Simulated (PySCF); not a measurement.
Compound: C3H10AsB.
Bonds: B1–As2, As2–C3, C3–C4, C3–C5. Hydrogens: H6, H7 on B1; H8 on As2; H9 on C3; H10, H11, H12 on C4; H13, H14, H15 on C5.

Torsions of this conformer, `[BH2:1][AsH:2][CH:3]([CH3:4])[CH3:5]`: B1–As2–C3–C4 165°.

The closed-shell ground state was solved at several levels (PySCF, density fitting, gas phase). One conformer (not necessarily the lowest) at the PBE0-D3(BJ)/def2-SVP geometry, without solvent, vibrations or thermal averaging. Relativistic effects, spin–orbit coupling among them, are left out although an element past zinc is present.

```
         level  basis functions  total energy (Eh)  HOMO (eV)  LUMO (eV)  gap (eV)  dipole (D)
 PBE0/pcSseg-1              159         -2380.3183      -6.84      -1.78      5.06        1.50
 PBE0/pcSseg-2              347         -2380.6679      -6.82      -1.81      5.01        1.54
PBE0/def2-SVPD              198         -2380.2030      -6.81      -1.79      5.02        1.53
```

Question: What might B3LYP/pcJ-1 (pcSseg-1 on As) (249 basis functions) give for the same quantities?

Answer: Total energy -2380.8700 Eh, HOMO -6.63 eV, LUMO -1.96 eV, gap 4.67 eV, dipole 1.46 D.

Question: Over all these levels, which gives the widest orbital gap and which the narrowest?

Answer: PBE0/pcSseg-1 (global hybrid, 25 % exact exchange) has the widest, 5.06 eV, and B3LYP/pcJ-1 (pcSseg-1 on As) (global hybrid, 20 % exact exchange) the narrowest, 4.67 eV. Functional and basis both differ between the two, so the spread mixes both effects.

Question: How much does the basis alone move the frontier levels among the 3 PBE0 rows?

Answer: The HOMO by 0.03 eV and the LUMO by 0.03 eV. By rising basis size (HOMO, LUMO in eV): pcSseg-1 -6.84, -1.78; def2-SVPD -6.81, -1.79; pcSseg-2 -6.82, -1.81.

Question: How far do the dipole and the HOMO energy spread over the levels?

Answer: The dipole runs from 1.46 to 1.54 D (mean 1.51 D) and the HOMO from -6.84 to -6.63 eV.

Run times: 4 timed runs behind this (inputs of 15 atoms) needed 26 to 83 s of wall time each, on one thread of Arm Neoverse V1. For example: PBE0/pcSseg-1 NMR shielding, 26 s; PBE0/pcSseg-2 NMR shielding, 67 s; TDDFT PBE0/def2-SVPD, 83 s. This isn't a like-for-like benchmark. The hosts were shared, so the times are rough.
